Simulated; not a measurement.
Reactions of `B[SiH](F)BCl`.

Calculated with an electronic-structure code (gas phase, PBE0-D4/def2-TZVP geometries, no zero-point term in ΔE). CBS: MP2 limit from def2 TZ/QZ plus the TZ coupled-cluster correction, frozen cores. This one scheme is used for every species. Elements past krypton have def2 core potentials. For I, Se outer-core shells are correlated without core-valence functions, which leaves a few kJ/mol of doubt a bond. Scalar relativity is left out up to krypton. One conformer a species, not always the lowest. Close contacts that the SMILES don't draw, and that count in the energies: Se···B 2.25 Å in `B[SiH](F)[SeH]`; I···B 2.62 Å in `B[SiH](F)I`.

Problem. Order these by ΔE at CCSD(T)/CBS, lowest first. (An estimate is asked.)
A. `B[SiH](F)BCl` → `BBCl` + `F[SiH]`
B. `B[SiH](F)BCl` + H₂Se → `B[SiH](F)[SeH]` + `BCl`
C. `B[SiH](F)BCl` + H₂ → `B[SiH](B)F` + HCl
D. `B[SiH](F)BCl` + NH₃ → `N[SiH](F)BCl` + BH₃
E. `B[SiH](F)BCl` + HI → `B[SiH](F)I` + `BCl`
F. `B[SiH](F)BCl` + `C=C(O)F` → `C=C(F)BCl` + `B[SiH](O)F`

Solution. F (-2.02 eV), E (-1.25 eV), B (-1.06 eV), D (-0.87 eV), C (+0.82 eV), A (+1.79 eV).

Largest T1 diagnostic: 0.015, for `F[SiH]`.

Wall times of runs on species here (2 to 9 atoms): PBE0-D4/def2-TZVP vibrational analysis (15 runs), 0.15 s to 7 min each; PBE0-D4/def2-TZVP relaxation (17 runs), 0.15 s to 2.3 min each. They ran on 2 to 4 threads of various AMD EPYC, Arm Neoverse and Intel Xeon processors (where recorded). Some hosts were shared with other jobs. The program was a development build.
